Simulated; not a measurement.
Isolated molecules relaxed with PBE0-D4/def2-TZVP; ΔE leaves out vibrations. CCSD(T)/CBS adds triple-zeta CCSD(T) − MP2 to the extrapolated MP2 energy (def2 sets, frozen cores). This one scheme is used for every species. Functionals use def2-TZVPP. B3LYP here is the variant with VWN-RPA as its local correlation; programs differ in this. One conformer a species, not always the lowest.

Consider the ligand exchange at the Si–O bond: `N[Si](N)(O)F` + `C=N` → `C=N[Si](N)(N)F` + H₂O.

```tsv
level	ΔE (kJ/mol)
r2SCAN-D4	65.9
B3LYP-D4	63.2
PBE	63.3
B3LYP	69.3
SCS-MP2/def2-TZVPP	67.0
CCSD/def2-TZVPP	68.9
MP2/CBS(def2)	60.5
CCSD/CBS(def2)	65.6
```

Task: What does CCSD(T)/CBS give? (Estimate.)

Result: The calculation gave: +63.7 kJ/mol. The listed levels differ from it by 2.2, -0.5, -0.4, 5.6, 3.3, 5.2, -3.2, 1.9 kJ/mol.

Largest T1 diagnostic among the species: 0.012.

In def2-TZVPP, CCSD(T) changes the Hartree–Fock value by −8.2 kJ/mol (the triples alone add −2.0 kJ/mol) and MP2 changes it by −11.4 kJ/mol. The D4 term adds −6.1 kJ/mol with B3LYP and −3.6 kJ/mol with PBE0; it sums over pairs of atoms, weighted by their polarisabilities, and B3LYP, whose exchange is more repulsive, gets the larger term.

CCSD(T)/CBS has its own doubt, a few kJ/mol and more with outer-core shells, so smaller differences from it don't rank the levels.

Wall times of runs on species here (3 to 12 atoms): PBE0-D4/def2-TZVPP single point (4 runs), 0.2 to 2.9 s each; CCSD(T)/def2-TZVPP single point (4 runs), 0.3 s to 2.9 min each. They ran on 2 to 4 threads of Arm Neoverse V1 or Intel Xeon at 2.6 GHz (where recorded). Some hosts were shared, so the times are rough. The program was a development build.
